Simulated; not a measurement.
Two isomers of C3H9BO: A = `CCB(C)O`, B = `BOC(C)C`.

Isolated molecules relaxed with PBE0-D4/def2-TZVP; ΔE leaves out vibrations. CBS: MP2 limit from def2 TZ/QZ plus the TZ coupled-cluster correction, frozen cores. DFT in def2-TZVPP. One conformer a species, not always the lowest.

A:

```xyz
14

C     0.849    1.616   -0.692
C     0.821    0.262    0.006
B    -0.578   -0.467    0.086
C    -0.770   -1.812    0.871
O    -1.681    0.063   -0.513
H     0.522    1.540   -1.735
H     1.850    2.052   -0.710
H     0.197    2.341   -0.193
H     1.520   -0.429   -0.486
H     1.216    0.353    1.026
H    -1.682   -2.341    0.585
H    -0.845   -1.592    1.943
H     0.084   -2.487    0.762
H    -1.500    0.900   -0.950
```

B:

```xyz
14

B    -0.679   -1.561   -1.461
O    -0.753   -0.397   -0.806
C     0.216   -0.003    0.168
C     0.891    1.261   -0.317
C    -0.490    0.183    1.493
H     0.226   -2.325   -1.244
H    -1.543   -1.794   -2.257
H     0.958   -0.807    0.256
H     1.637    1.595    0.407
H     1.389    1.092   -1.273
H     0.154    2.057   -0.447
H    -1.260    0.954    1.406
H     0.221    0.488    2.263
H    -0.968   -0.745    1.812
```

Q: Which isomer does CCSD(T)/CBS put lower? Give the gap. (Best estimate.)

A: Computed: A, by 26.6 kcal/mol.

Q: Give E(B) − E(A) in kcal/mol with ωB97M-V, BLYP-D4, CCSD(T)/def2-SVP, MP2/def2-TZVPP, CCSD(T)/def2-TZVPP, CCSD/def2-TZVPP, LDA (SPW92). (An estimate is asked.)

A: the program gave: ωB97M-V 27.1, BLYP-D4 24.9, CCSD(T)/def2-SVP 23.3, MP2/def2-TZVPP 27.1, CCSD(T)/def2-TZVPP 26.1, CCSD/def2-TZVPP 26.2, LDA (SPW92) 28.0. None reverses the order clearly.

Q: Does the order hold for the free energy at 298.15 K (harmonic terms from PBE0-D4)? (Best estimate.)

A: Computed: Yes: G(B) − G(A) = +26.6 kcal/mol, for one conformer each. Modes under 60 cm⁻¹, often nearly free rotors, make the harmonic entropy too high.

Largest T1 diagnostic: 0.012.

In def2-TZVPP, CCSD(T) changes the Hartree–Fock value by +2.6 kcal/mol (the triples alone add −0.1 kcal/mol) and MP2 changes it by +3.7 kcal/mol. At CCSD(T), def2-SVP lies −3.3 kcal/mol from the extrapolated value and def2-TZVPP −0.6 kcal/mol.

Wall-clock times of runs on species here (14 atoms): BLYP-D4/def2-TZVPP single point (2 runs), 1.9 to 2.4 s each; PBE0-D4/def2-TZVPP single point (2 runs), 2.9 to 3 s each; B97M-V/def2-TZVPP single point (2 runs), 8.5 to 9.5 s each; wB97M-V/def2-TZVPP single point (2 runs), 11 to 12 s each; PBE0-D4/def2-TZVP vibrational analysis (2 runs), 2.8 to 3.1 min each; CCSD(T)/def2-TZVPP single point (2 runs), 3.6 to 4.1 min each. They ran on 4 threads of Arm Neoverse V2 (where recorded). Some hosts were shared, and the program was a development build.
